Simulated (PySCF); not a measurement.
Several orderings of computed values.

Species are written as SMILES; each is one conformer at its optimised geometry, gas phase, non-relativistic unless stated. Electronic properties by PySCF.

The conformers computed, where there is a choice (atom-mapped SMILES and torsion angles):
- `[CH3:1][CH2:2][CH2:3][P-:4][CH3:5]`: C1–C2–C3–P4 180°, C2–C3–P4–C5 180°
- `[CH3:1][CH2:2][c:3]1[n:4][cH:5][n:6][n:7][c:8]1[O:9][SiH3:10]`: C1–C2–C3–N4 -102°, N7–C8–O9–Si10 -1°
- `[CH3:1][O:2][C:3](=[O:4])[C@@H:5]([SiH3:6])[C:7]#[C:8][SiH2:9][F:10]`: C1–O2–C3–O4 0°, O2–C3–C5–Si6 89°
- `[CH3:1][CH2:2][CH2:3][N:4]([NH:5][CH3:6])[CH:7]([CH3:8])[CH3:9]`: C1–C2–C3–N4 -178°, C2–C3–N4–N5 -68°, C3–N4–N5–C6 142°, C3–N4–C7–C8 49°
- `[NH2:1][CH2:2]/[CH:3]=[CH:4]\[C:5]([F:6])([F:7])[F:8]`: N1–C2–C3–C4 109°, C3–C4–C5–F6 -62°, H–N1–C2–C3 -64°, H–N1–C2–C3 56°
- `[O:1]=[S:2](=[O:3])([Cl:4])[c:5]1[cH:6][cH:7][cH:8][s:9]1`: O1–S2–C5–C6 157°
- `[CH3:1][CH2:2][Si@@H:3]1[CH2:4][SiH2:5][Si@@H:6]1[C:7]#[N:8]`: C1–C2–Si3–C4 167°
- `[O:1]=[C:2]([Cl:3])[c:4]1[cH:5][cH:6][cH:7][cH:8][cH:9]1`: O1–C2–C4–C5 180°
- `[CH3:1][S:2][CH2:3][c:4]1[cH:5][cH:6][cH:7][o:8]1`: C1–S2–C3–C4 63°, S2–C3–C4–C5 75°

(1) Rank by smallest rotational constant, lowest first (GFN2-xTB).
A. `C(CC)N(NC)C(C)C`
B. `NC/C=C\C(F)(F)F`
C. `COC(=O)[C@@H]([SiH3])C#C[SiH2]F`
D. `C(C)C[P-]C`
E. `C#CC1=C(F)C(=O)OC1`
F. `CCc1ncnnc1O[SiH3]`

(2) Give the two extremes of that set in cm⁻¹.

(3) Rank by dipole moment, highest first (PBE0/pcSseg-1 at GFN2-xTB geometries).
A. `CCCN(NC)C(C)C`
B. `NC/C=C\C(F)(F)F`
C. `CCc1ncnnc1O[SiH3]`
D. `CC[Si@@H]1C[SiH2][Si@@H]1C#N`
E. `COC(=O)[C@@H]([SiH3])C#C[SiH2]F`
F. `O=S(=O)(Cl)c1cccs1`

(4) Give the two extremes of that set in atomic units.

(5) Rank by HOMO–LUMO gap, highest first (PBE0/pcSseg-1 at GFN2-xTB geometries).
A. `O=C(Cl)c1ccccc1`
B. `o1c(ccc1)CSC`
C. `C#CC1=C(F)C(=O)OC1`
D. `CC[Si@@H]1C[SiH2][Si@@H]1C#N`
E. `CCc1ncnnc1O[SiH3]`
F. `COC(=O)[C@@H]([SiH3])C#C[SiH2]F`

(6) Give the two extremes of that set in kcal/mol.

(7) Rank by HOMO energy, lowest first (PBE0/pcSseg-1 at GFN2-xTB geometries).
A. `CCC1=NC=NN=C1O[SiH3]`
B. `O=C(Cl)c1ccccc1`
C. `CC[Si@@H]1C[SiH2][Si@@H]1C#N`
D. `CCCN(NC)C(C)C`
E. `NC/C=C\C(F)(F)F`

Answers

(1) C (0.337 GHz), F (0.654 GHz), A (0.820 GHz), E (0.941 GHz), B (1.183 GHz), D (1.489 GHz).

(2) `COC(=O)[C@@H]([SiH3])C#C[SiH2]F`: 0.0112 cm⁻¹; `CCC[P-]C`: 0.0497 cm⁻¹.

(3) F (5.19 D), D (4.08 D), E (3.41 D), B (2.97 D), C (2.44 D), A (1.42 D).

(4) `CCCN(NC)C(C)C`: 0.56 au; `O=S(=O)(Cl)c1cccs1`: 2.04 au.

(5) F (7.13 eV), D (6.42 eV), B (6.14 eV), A (5.84 eV), C (5.58 eV), E (5.08 eV).

(6) `CCc1ncnnc1O[SiH3]`: 117 kcal/mol; `COC(=O)[C@@H]([SiH3])C#C[SiH2]F`: 164 kcal/mol.

(7) B (-8.08 eV), C (-7.82 eV), E (-7.17 eV), A (-6.94 eV), D (-6.15 eV).

Timing: 10 timed runs behind this (PBE0/pcSseg-1 NMR shielding; inputs of 12 to 27 atoms) took 15 s to 3.5 min of wall time each (median 39 s), on one thread of various Arm Neoverse and Intel Xeon processors (where recorded). Some hosts were shared with other jobs.
